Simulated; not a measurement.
Values are calculated unless marked as measured or tabulated.
Task: These are the eigenvalues of the occupied orbitals of an atom or ion with whole-number occupations (Ry). Code: a radial shooting solver on a logarithmic mesh with Libxc functionals. Model: Dirac Kohn-Sham, PBE, spin-unpolarised, spherical densities, finite nucleus; Fermi nuclear charge, rms radius of each element as measured or else 0.836 A^(1/3) + 0.57 fm.

1s1/2: -10715.71
2s1/2: -2077.863
2p1/2: -2013.686
2p3/2: -1561.065
3s1/2: -541.1445
3p1/2: -510.9900
3p3/2: -404.1836
3d3/2: -356.7217
3d5/2: -336.3622
4s1/2: -146.5424
4p1/2: -132.3970
4p3/2: -103.2733
4d3/2: -80.95771
4d5/2: -75.81710
4f5/2: -46.41145
4f7/2: -44.97488
5s1/2: -35.44347
5p1/2: -29.54654
5p3/2: -21.93846
5d3/2: -13.30360
5d5/2: -12.18019
6s1/2: -6.68890
6p1/2: -4.89755
6p3/2: -3.67518
5f5/2: -2.69135
5f7/2: -2.52473

Which element is it, and in what charge state? The configuration may be excited. Open shells, if any, fill j = l - 1/2 first.

Result: Z = 101, mendelevium, charge +3: Md3+ in [Rn] 5f12. The list shows which subshells hold electrons but not how many an open one holds; the 1s level, -5357.9 hartree, gives Z - s = 103.5 by -(Z - s)^2/2, which with screening and relativity narrows Z to a few neighbours, and the depths of the outer levels then fix element, charge and occupations together.

Time and hardware: the run behind this took 0.18 s of wall time on one thread (processor not recorded).
